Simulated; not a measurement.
Reactions of CH9BSi3 (`[SiH3]C1B[SiH2][SiH2]1`).

Gas-phase electronic energies from the program, PBE0-D4/def2-TZVP geometries. CCSD(T)/CBS adds triple-zeta CCSD(T) − MP2 to the extrapolated MP2 energy (def2 sets, frozen cores). This one scheme is used for every species. Each species was taken in one conformer, which may not be the lowest.

(1) Order these by ΔE at CCSD(T)/CBS, lowest first. (Estimate.)
A. `[SiH3]C1B[SiH2][SiH2]1` + `C=CC[SiH3]` → `[SiH3]/C=C/C[SiH3]` + `B1C[SiH2][SiH2]1`
B. `[SiH3]C1B[SiH2][SiH2]1` + H₂ → `B1C[SiH2][SiH2]1` + SiH₄
C. `[SiH3]C1B[SiH2][SiH2]1` + `CB(C)O` → `CB(C)O[SiH3]` + `B1C[SiH2][SiH2]1`
D. `[SiH3]C1B[SiH2][SiH2]1` → `B1C[SiH2][SiH2]1` + `[SiH2]`
E. `[SiH3]C1B[SiH2][SiH2]1` → `C[SiH2][SiH]1B[SiH2]1`
F. `[SiH3]C1B[SiH2][SiH2]1` + `O[Si](O)(O)F` → `O[Si](O)(F)O[SiH3]` + `B1C[SiH2][SiH2]1`
G. `[SiH3]C1B[SiH2][SiH2]1` + `C=CCN` → `C=CCN[SiH3]` + `B1C[SiH2][SiH2]1`
H. `[SiH3]C1B[SiH2][SiH2]1` + `O[SiH]` → `[SiH]O[SiH3]` + `B1C[SiH2][SiH2]1`

Largest T1 diagnostic: 0.016, for `O[SiH]`.

## Answers

(1) F (-86.8 kJ/mol), H (-75.6 kJ/mol), C (-63.6 kJ/mol), G (-33.2 kJ/mol), B (-2.2 kJ/mol), A (+14.1 kJ/mol), E (+74.8 kJ/mol), D (+253.8 kJ/mol).

Wall times of runs on species here (2 to 15 atoms): PBE0-D4/def2-TZVP relaxation (16 runs), 0.15 s to 5 min each; PBE0-D4/def2-TZVP vibrational analysis (13 runs), 0.15 s to 5.7 min each. They ran on 2 to 4 threads of various Arm Neoverse and Intel Xeon processors (where recorded). Some hosts were shared with other jobs. The program was a development build.
